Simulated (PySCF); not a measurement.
Method: PBE-D3(BJ)/def2-TZVP // PBE0-D3(BJ)/def2-SVP run with PySCF. All species are isolated molecules in the gas phase. One relaxed conformer stands for a flexible species; it need not be the lowest. 

Reference species (SMILES): `Bc1cc2ccsc2cc1C#C` (neutral, multiplicity 1).

| Property | Result |
|---|---|
| HOMO | -5.66 eV |
| LUMO | -2.93 eV |

Changed species: `Bc1c(C#C)sc2ccccc12`.

Q: Predict the effect on the HOMO and LUMO.

A: the HOMO decreases by 0.17 eV, to -5.83 eV; the LUMO drops by 0.25 eV, to -3.18 eV.
